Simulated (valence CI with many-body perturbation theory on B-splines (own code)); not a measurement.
## Questions on Rn12+

Level of theory: valence CI with perturbative core correlation (CI+MBPT): six valence electrons over a frozen Dirac-Fock core [Xe] 4f14, radial functions for each j: 7 s, 7 p, 8 d, 6 f, 4 g, 1 h, with the one-electron correlation potential Σ1 (screened to all orders), the two-electron term Σ2, the three-electron term Σ3, Breit, model QED; selected single and double excitations, second order for the rest, scaled by the run's own slope (own B-spline code, finite nucleus).

No measured spectrum was set against this ion. As an estimate, terms of the open shell hold to 2 to 4 % of their energy, and close levels can change places. Core correlation moves these levels by up to 2500 cm⁻¹, and in measured spectra 5 to 20 % of such shifts remained as error; rates that hang on mixing are uncertain with them. Not all symmetries were solved, so the list stops early. Among the levels kept, up to 870 cm⁻¹ of a level comes from second order outside the variational space, and about a tenth of that is noise between levels of different J, which matters for small intervals. Only levels of the ground parity were solved; by the run's estimate the other parity begins above the list, which can be wrong where configurations are misplaced.

Levels are named by their leading jj configuration (3d3/2^4 stands for four electrons in 3d with j = 3/2), which in mixed levels can hold well under half, so a name can repeat and another be missing.

Rates and lifetimes use the calculated energies. Strong lines usually hold to 10 to 20 %, long lifetimes can be off by a factor of two.

(1) What is the ground level?

(2) What is the ionisation energy?

(3) Name the longest-lived excited levels whose lifetime is computed, and their main decay.

(4) How well does LS coupling describe the low levels?

Results:

(1) (5d3/2^4 5d5/2^2) J=4, composition 50 % 5d6 5D + 33 % 5d6 3F + 8 % 5d6 1G, g = 1.332.

(2) 241.53 eV; NIST lists 240 ± 3 eV (theoretical).

(3) (5d3/2^4 5d5/2^2) J=2 at 1.229 eV lives 823 s, mostly by E2 to (5d3/2^4 5d5/2^2) J=4; (5d3/2^4 5d5/2^2) J=0 at 3.410 eV lives 14.8 s, mostly by E2 to (5d3/2^4 5d5/2^2) J=2.

(4) Among the lowest 7 levels the leading LS term, summed over configurations, holds 52 % on average. For single configurations the figures are 51 % in LS and 87 % in jj coupling. Terms mix most in the J = 4 level at 4.721 eV, where the leading one holds 34 %.

Timing: the run behind this took 47 min of wall time on one thread of Intel Xeon at 2.3 GHz. The host was shared, so the time is rough.
